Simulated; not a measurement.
Reactions of `[OH][Ga]([F])[O][SiH3]`.

Program: an electronic-structure code. Geometries: PBE0-D4/def2-TZVP. ΔE: electronic, gas phase. CCSD(T)/CBS adds triple-zeta CCSD(T) − MP2 to the extrapolated MP2 energy (def2 sets, frozen cores). This one scheme is used for every species, atoms too. For atomizations the MP2-based limit and the directly extrapolated one differ by several kJ/mol either way, and by 10 to 25 for some Ge, Se and Sn compounds, so smaller differences from it don't rank the levels. DFT in def2-TZVPP. Open shells (•) are unrestricted, without spin–orbit coupling. Spin–orbit coupling would lower the free atoms: a little for F, O, Si; clearly for Ga. For Ga outer-core shells are correlated without core-valence functions, so the limit isn't a true one: a few kJ/mol of doubt a bond, and 10 to 20 or more in all where bonds break to atoms. Scalar relativity is left out up to krypton. One conformer a species, not always the lowest. Close contacts that the SMILES don't draw, and that count in the energies: H···Al 2.00 Å in `C[SiH]([AlH2])N[SiH3]`.

| reaction | CCSD(T)/CBS(def2) (kcal/mol) |
| --- | --- |
| `[OH][Ga]([F])[O][SiH3]` → `[OH][Ga]([OH])[F]` + `[SiH2]` | 79.8 |
| `[OH][Ga]([F])[O][SiH3]` + `[SiH3]OCS` → `[SiH3]OCS[SiH3]` + `[OH][Ga]([OH])[F]` | ? |
| `[OH][Ga]([F])[O][SiH3]` + H–F → `[F][Ga]([F])[O][SiH3]` + H₂O | -3.4 |
| `[OH][Ga]([F])[O][SiH3]` + H₂S → `[OH][Ga]([F])[SH]` + silanol | -5.7 |
| `[OH][Ga]([F])[O][SiH3]` + NH₃ → `[NH2][Ga]([F])[O][SiH3]` + H₂O | 1.7 |
| `[OH][Ga]([F])[O][SiH3]` + `C[SiH](N)[AlH2]` → `C[SiH]([AlH2])N[SiH3]` + `[OH][Ga]([OH])[F]` | 5.6 |
| `[OH][Ga]([F])[O][SiH3]` → F• + Ga• + 4 H• + 2 O• + Si• | ? |
| `[OH][Ga]([F])[O][SiH3]` + HCl → `[OH][Ga]([Cl])[O][SiH3]` + H–F | -9.4 |
| `[OH][Ga]([F])[O][SiH3]` + dimethylamine → `C[N](C)[Ga]([OH])[F]` + silanol | 5.2 |
| `[OH][Ga]([F])[O][SiH3]` + HCl → `[OH][Ga]([F])[Cl]` + silanol | ? |

Fill in the missing values. (An estimate is asked.)

The program gave: `[OH][Ga]([F])[O][SiH3]` + `[SiH3]OCS` → `[SiH3]OCS[SiH3]` + `[OH][Ga]([OH])[F]`: +10.0 kcal/mol; `[OH][Ga]([F])[O][SiH3]` → F• + Ga• + 4 H• + 2 O• + Si•: +750.4 kcal/mol; `[OH][Ga]([F])[O][SiH3]` + HCl → `[OH][Ga]([F])[Cl]` + silanol: -9.5 kcal/mol.

Largest T1 diagnostic: 0.014, for `[OH][Ga]([OH])[F]`.

Wall-clock times of runs on species here (2 to 15 atoms): PBE0-D4/def2-TZVPP single point (20 runs), 0.15 to 6.5 s each on 2 to 4 threads, plus one NVIDIA H100 GPU for 2 of the runs; CCSD(T)/def2-TZVPP single point (20 runs), 0.25 s to 2.8 min each on 2 to 4 threads, plus one NVIDIA H100 GPU for 5 of the runs; PBE0-D4/def2-TZVP relaxation (20 runs), 0.6 s to 2.7 min each on 2 to 4 threads, plus one NVIDIA H100 GPU for 3 of the runs; PBE0-D4/def2-TZVP vibrational analysis (15 runs), 0.8 s to 3.8 min each on 2 to 4 threads. They ran on various AMD EPYC, Arm Neoverse and Intel Xeon processors (where recorded). Some hosts and some GPUs were shared with other jobs. The program was a development build.
